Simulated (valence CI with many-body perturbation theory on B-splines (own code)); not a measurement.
## Run record, Cf66+

Computed by relativistic CI+MBPT: four valence electrons over a frozen Dirac-Fock core [Ar] 3d10, a basis of 6 s, 6 p, 5 d, 3 f, 1 g functions for each j, with the one-electron correlation potential Σ1 (screened to all orders), the two-electron term Σ2, the three-electron term Σ3, Breit, model QED; selected single and double excitations, second order for the rest, scaled by the run's own slope (own B-spline code, finite nucleus).

Command, and the settings that its task file holds:

```sh
python run_cv.py task.json out
```

```
atom Cf  Z=98  mass_number=251  rms_radius_fm=5.8435
core [Ar] 3d10
valence 4s2 4p2
avg = 1
basis = S
breit = 1
cap = 10000
capref = 1200
cscale = 1
de = 0.0
dress = 0
eps = 2e-08
extrap = 1
h = 0.27
hh = 1
l2 = 3
lcore = 2
maxit = 60
n2 = 5
natural = 1
nlev = 21
nno = [3, 3, 3, 2, 1]
nroot = 26
nsp = [3, 3, 2, 1, 0]
pt2 = 1
qed = 1
rpa = 1
s1 = 1
s2 = 1
s3 = 1
screen = 1
tol = 2e-05
whole = 1
```

It took 27 s on 1 thread of Arm Neoverse N1 (shared host).

Log. The first blocks belong to the next ion, which gives the ionisation energy. Fields: 2J, parity (1 odd), roots, reference size, generating configurations, candidates as configurations/state functions, variational space P, stored matrix elements, Davidson steps; e2 is the range of second-order energies in hartree. The first line gives the box (bohr), its intervals, the orbitals and the steps of their self-consistent field. Window is the range of levels sought, series limit the energy at which the first omitted orbital would enter, core excitation an estimate of the first excitation out of the core, left out the lowest levels not solved, and shifts from estimates the range by which levels moved from their first estimate, all in cm⁻¹.

```
rmax 1.7 intervals 54 orbitals 36 references ['4s2 4p2', '4s2 4p 4d', '4s 4p3', '4s2 4p 4f', '4s2 4d2'] scf 3 t 1.8
2J=1 par=1 roots 2 ref 23 generators 3 cand 905/1322 P 563/840 nnz 0 it 0
2J=1 par=1 roots 2 ref 23 generators 8 cand 807/1207 P 688/1013 nnz 0 it 0
   second order: generators 10 cand 682/1034 e2 -0.00000 -0.00000
reference levels 428, estimated 92, window 8586133 1/cm; series limit 20425320, core excitation 25550082
2J=0 par=0 roots 3 ref 22 generators 9 cand 1561/2584 P 1716/2680 nnz 6.5e+05 it 3
2J=0 par=0 roots 3 ref 22 generators 12 cand 1710/3037 P 1985/3163 nnz 8.5e+05 it 4
   second order: generators 20 cand 3608/7104 e2 -0.00002 -0.00000
2J=2 par=0 roots 3 ref 35 generators 5 cand 2316/9121 P 1125/3544 nnz 1.4e+06 it 4
2J=2 par=0 roots 3 ref 35 generators 11 cand 3750/17638 P 1834/6425 nnz 4.6e+06 it 4
   second order: generators 15 cand 3286/15661 e2 -0.00002 -0.00001
2J=4 par=0 roots 6 ref 55 generators 10 cand 3304/16655 P 1178/3574 nnz 1.4e+06 it 4
2J=4 par=0 roots 6 ref 55 generators 23 cand 4877/30330 P 2508/9991 nnz 8.7e+06 it 5
   second order: generators 39 cand 4872/34965 e2 -0.00006 -0.00001
2J=4 par=1 roots 6 ref 57 generators 11 cand 3498/18790 P 1114/3575 nnz 1.5e+06 it 5
2J=4 par=1 roots 6 ref 57 generators 22 cand 4907/30943 P 2331/9332 nnz 8.1e+06 it 7
   second order: generators 29 cand 3930/27800 e2 -0.00003 -0.00001
2J=2 par=1 roots 5 ref 44 generators 10 cand 3483/14345 P 1272/3554 nnz 1.5e+06 it 4
2J=2 par=1 roots 5 ref 44 generators 19 cand 3922/18649 P 2230/7154 nnz 4.7e+06 it 5
   second order: generators 28 cand 4094/20629 e2 -0.00003 -0.00001
2J=6 par=1 roots 3 ref 53 generators 6 cand 3111/18433 P 1176/3571 nnz 1.3e+06 it 4
2J=6 par=1 roots 3 ref 53 generators 19 cand 4488/30772 P 2161/8753 nnz 7.3e+06 it 5
   second order: generators 27 cand 3999/30477 e2 -0.00003 -0.00002
2J=6 par=0 roots 4 ref 40 generators 6 cand 3458/20446 P 969/3550 nnz 1.4e+06 it 4
2J=6 par=0 roots 4 ref 40 generators 20 cand 4894/34174 P 2212/9997 nnz 8.9e+06 it 5
   second order: generators 34 cand 5583/42192 e2 -0.00008 -0.00002
2J=0 par=1 roots 2 ref 16 generators 6 cand 2526/4598 P 1517/2358 nnz 0 it 4
2J=0 par=1 roots 2 ref 16 generators 10 cand 2767/5194 P 1817/2828 nnz 7.2e+05 it 5
   second order: generators 16 cand 3458/6659 e2 -0.00001 -0.00001
2J=8 par=0 roots 2 ref 31 generators 4 cand 2558/15151 P 1086/3533 nnz 1.4e+06 it 4
2J=8 par=0 roots 2 ref 31 generators 12 cand 4244/29685 P 1980/8092 nnz 6.2e+06 it 5
   second order: generators 27 cand 4674/34855 e2 -0.00004 -0.00002
left out: unestimated 12477811, estimated 9720740, shifts from estimates -1 to 52
operators 2.9
```

The Davidson iterations converged. The settings are bad on purpose, so the numbers may not be properties of the ion.

The last digits are not significant, and no measured levels were compared; by estimate large intervals hold to a few tenths of a per cent, small ones and those within an open d or f shell to about a per cent.

- Valence energy: -781.0477 hartree
- Ionisation energy: 5099.6 eV (NIST: 5100 ± 40 eV (theoretical))
- Reference configurations for the orbitals: 4s2 4p2, 4s2 4p 4d, 4s 4p3, 4s2 4p 4f, 4s2 4d2
- Radial orbitals: 36
- Box radius: 1.711 bohr
- Largest variational space: 9997
- Lowest levels: (4s^2 4p1/2^2) J=0 0.00, (4s^2 4p1/2 4p3/2) J=1 434.88, (4s^2 4p1/2 4p3/2) J=2 441.11, (4s 4p1/2^2 4p3/2) J=2 600.74, (4s 4p1/2^2 4p3/2) J=1 622.51, (4s^2 4p1/2 4d3/2) J=2 675.47, (4s^2 4p1/2 4d3/2) J=1 705.64, (4s^2 4p1/2 4d5/2) J=2 778.57, (4s^2 4p1/2 4d5/2) J=3 780.20, (4s 4p1/2^2 4d3/2) J=1 843.27, (4s 4p1/2^2 4d3/2) J=2 849.44, (4s^2 4p3/2^2) J=2 880.91, (4s^2 4p3/2^2) J=0 894.69, (4s 4p1/2^2 4d5/2) J=3 942.16 eV

Levels are named by their leading jj configuration (3d3/2^4 stands for four electrons in 3d with j = 3/2), which in mixed levels can hold well under half, so a name can repeat and another be missing.
